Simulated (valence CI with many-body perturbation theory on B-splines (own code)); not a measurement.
# Isoelectronic trend, 23 electrons, V to Bh84+

Computed by relativistic CI+MBPT: five valence electrons over a frozen Dirac-Fock core [Ar], a basis of 7 s, 7 p, 8 d, 6 f, 4 g, 1 h functions for each j, with the one-electron correlation potential Σ1, the two-electron term Σ2, the three-electron term Σ3, Breit, model QED; selected CI, second order for the rest, scaled by the run's own slope (own B-spline code, finite nucleus). Basis and details of the method differ along the sequence, and some ions are missing.

Excitation energies in eV above the lowest level of each ion. Labels name the leading LS component, so a column can jump where levels mix; a blank means that no level of the computed list carries the label, and where several do, the lowest of them is shown. The ionisation energies from NIST are mostly theoretical or semi-empirical. By estimate, terms of the open shell hold to 2 to 4 % up to charges of about 25 and to about 1 % beyond; near the neutral end and where shells cross, configurations can be misplaced by 0.1 to 0.6 eV.

```
  Ion   Lowest level  IE (eV)  IE, NIST (eV)  3d⁵ ⁴G_7/2  3d⁵ ⁴D_3/2  3d⁵ ⁴G_9/2  3d⁵ ⁴P_1/2  3d⁵ ²D_5/2  3d⁵ ⁴D_7/2  3d⁵ ⁴D_1/2
    V  3d³4s² ⁴F_3/2   6.8584        6.74619                                                                                    
 Cu6+     3d⁵ ⁶S_5/2   137.64      139 ± 1.2       5.628       6.931       5.628       6.368       8.726       6.841       6.901
Br12+     3d⁵ ⁶S_5/2   392.35        393 ± 3       8.750       11.13       8.805       9.824       13.26       10.57       10.96
Mo19+     3d⁵ ⁶S_5/2   828.97        829 ± 4       12.01       16.85       12.51       13.61       30.66       14.95       16.41
Cd25+     3d⁵ ⁶S_5/2   1319.9       1320 ± 4       14.61       23.50       16.22       17.35       39.00       19.95       23.04
Xe31+     3d⁵ ⁶S_5/2   1918.6       1919 ± 4       18.59       19.20       21.69       23.32       28.60       31.55       34.07
Nd37+     3d⁵ ⁴P_5/2   2626.7       2627 ± 4       26.84       27.73       31.29       34.17       44.04       48.97       53.25
Dy43+     3d⁵ ⁴P_5/2   3444.8       3445 ± 4       40.88       42.14       46.46       51.11       70.72       77.51       83.15
Hf49+     3d⁵ ⁴P_5/2   4372.6       4372 ± 4       61.53       63.23       121.4       74.74       71.54       119.0       125.9
Pt55+     3d⁵ ²D_5/2     5410       5410 ± 5       90.02       92.23       178.5       106.2           0       176.1       184.2
At62+     3d⁵ ²D_5/2   6759.3      6759 ± 15       135.4       138.2       269.2       298.5           0       266.9       276.4
Pa68+     3d⁵ ²D_5/2   8035.2      8040 ± 50       186.8       190.3                                   0                        
Md78+     3d⁵ ²D_5/2    10407    10410 ± 120       304.5       309.2                                   0                        
Bh84+     3d⁵ ²D_5/2    11979    11980 ± 200       398.3       403.9                                   0
```

(1) Does the computed ground configuration or its J change in this range?

Shares of the ionisation energy in eV, for some of the ions:

```csv
Ion,Σ1,Σ2,Σ3,Breit,QED
V,0.117,-0.404,-0.0886,-0.00903,-0.00363
Br12+,2.11,6.92,0.00560,0.0378,0.0105
Cd25+,2.26,8.85,0.0325,0.0461,0.0138
Nd37+,2.28,10.1,0.188,-0.626,0.0429
Hf49+,2.27,10.8,0.245,-1.78,0.0621
At62+,2.25,11.3,0.251,-3.62,0.0376
Md78+,2.13,11.5,0.240,-7.05,-0.115
```

Results:

(1) Yes, from 3d³4s² ⁴F_3/2 in V to 3d⁵ ⁶S_5/2 in Cu6+.

Cost: 14 timed runs behind this needed 72 s to 24 min of wall time each (median 3 min), on one thread of various AMD EPYC, Arm Neoverse and Intel Xeon processors. The hosts were shared, so the times are rough.
